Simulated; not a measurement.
Q: These are the eigenvalues of the occupied orbitals of an atom or ion with whole-number occupations (Ry). Calculated with a radial shooting solver on a logarithmic mesh with Libxc functionals: scalar-relativistic Kohn-Sham, TASK exchange with Perdew-Wang LDA correlation, spin-polarised, spherical densities, finite nucleus; meta-GGA in the generalised Kohn-Sham scheme; Fermi nuclear charge, rms radius of each element as measured or else 0.836 A^(1/3) + 0.57 fm.

| orbital | eigenvalue |
|---|---|
| 1s up | -15989.70 |
| 1s down | -15989.70 |
| 2s up | -3337.011 |
| 2s down | -3337.004 |
| 2p up | -2419.296 |
| 2p down | -2419.288 |
| 3s up | -907.5710 |
| 3s down | -907.5671 |
| 3p up | -663.9949 |
| 3p down | -663.9911 |
| 3d up | -529.7357 |
| 3d down | -529.7297 |
| 4s up | -267.6113 |
| 4s down | -267.6050 |
| 4p up | -188.7809 |
| 4p down | -188.7754 |
| 4d up | -137.6667 |
| 4d down | -137.6598 |
| 4f up | -91.98925 |
| 4f down | -91.98219 |
| 5s up | -74.34140 |
| 5s down | -74.32708 |
| 5p up | -47.75983 |
| 5p down | -47.74712 |
| 5d up | -28.70385 |
| 5d down | -28.69052 |
| 6s up | -16.52019 |
| 6s down | -16.48462 |
| 5f up | -11.43228 |
| 5f down | -11.41112 |
| 6p up | -8.75917 |
| 6p down | -8.69614 |
| 6d up | -3.21702 |
| 6d down | -3.13120 |
| 7s up | -2.65625 |
| 7s down | -2.57623 |
| 7p up | -1.04036 |
| 7p down | -0.96494 |
| 6f up | -0.01712 |

Which element is it, and in what charge state? The configuration may be excited. Open shells, if any, are filled with parallel spins first.

A: Z = 117, tennessine, charge 0: Ts in [Rn] 5f14 6d9 7s2 7p5 6f1. The list shows which subshells hold electrons but not how many an open one holds; the 1s level, -7994.8 hartree, gives Z - s = 126.5 by -(Z - s)^2/2, which with screening and relativity narrows Z to a few neighbours, and the depths of the outer levels then fix element, charge and occupations together.

Time and hardware: the calculation behind this needed 1.4 s of wall time on one thread (processor not recorded).
